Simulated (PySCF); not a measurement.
C$_{7}$H$_{15}$, charge +1, singlet, geometry from GFN2-xTB (a state made from the parent by changing its charge); B3LYP/STO-3G (PySCF).

Starting point, a job that works:

Here is a job for PySCF.
```python
from pyscf import gto, scf, dft

mol = gto.Mole()
mol.atom = '''
    C     2.93156522   -0.83185398    1.01251503
    C     2.26884879   -0.23197949   -0.22489469
    C     1.25953278    0.76974812    0.00572995
    C     0.10591442    0.97337014   -0.80886193
    C    -0.86202049    0.07167935    0.05920992
    C    -2.28172790    0.22066413   -0.50761965
    C    -3.22209799   -0.67730605    0.28378155
    H     2.23150466   -1.48014098    1.53368996
    H     3.26479907   -0.05936472    1.70019209
    H     3.79191162   -1.42769989    0.72414742
    H     1.95620691   -0.99491178   -0.94376323
    H     3.04338467    0.36171671   -0.75153622
    H     1.35630032    1.36849555    0.90753640
    H    -0.28779027    1.98725508   -0.80767628
    H     0.16535363    0.56456679   -1.81506205
    H    -0.86628763    0.38496040    1.10352167
    H    -0.55349450   -0.97140043    0.00011014
    H    -2.60603454    1.25815471   -0.42992019
    H    -2.28933410   -0.06544629   -1.55940417
    H    -3.25016264   -0.39503852    1.33289034
    H    -4.22584045   -0.57545062   -0.12235013
    H    -2.93060553   -1.72162958    0.20846343
'''
mol.basis = 'sto-3g'
mol.charge = 1
mol.verbose = 4
mol.build()

mf = dft.RKS(mol)
mf.xc = 'b3lyp'
mf.kernel()
```

It converges to -272.22559 Eh.

Edit:
```diff
 mf.xc = 'b3lyp'
+mf.max_cycle = 3
 mf.kernel()
```

Question: What does the program do after this edit?

Answer: max_cycle is too small for the SCF. The run doesn't converge: `SCF not converged.`.

Edit:
```diff
 mf = dft.RKS(mol)
-mf.xc = 'b3lyp'
+mf0 = mf
+mf = mf0.density_fit(auxbasis='def2-universal-jkfit')
+mf0.xc = 'b3lyp'
 mf.kernel()
```

Question: Predict the outcome of the edited job.

Answer: xc was set on the first object after density_fit() had made a second one. The run ends without an error, but with the wrong result: -269.59776 Eh against -272.22559 Eh for the correct input (2.63 Eh). Signs: functional in use LDA,VWN in place of b3lyp.

Edit:
```diff
-    H     3.04338467    0.36171671   -0.75153622
```

Question: What does the program do after this edit?

Answer: The line of atom 12 (H) was lost. The program stops before any SCF cycle: `RuntimeError: Electron number 55 and spin 0 are not consistent`.

Edit:
```diff
 mf = dft.RKS(mol)
-mf.xc = 'b3lyp'
+mf.xc = 'b3ylp'
 mf.kernel()
```

Question: Predict the outcome of the edited job.

Answer: The functional is misspelt as b3ylp. The program stops before any SCF cycle: `KeyError: "LibXCFunctional: name 'B3YLP' not found."`.
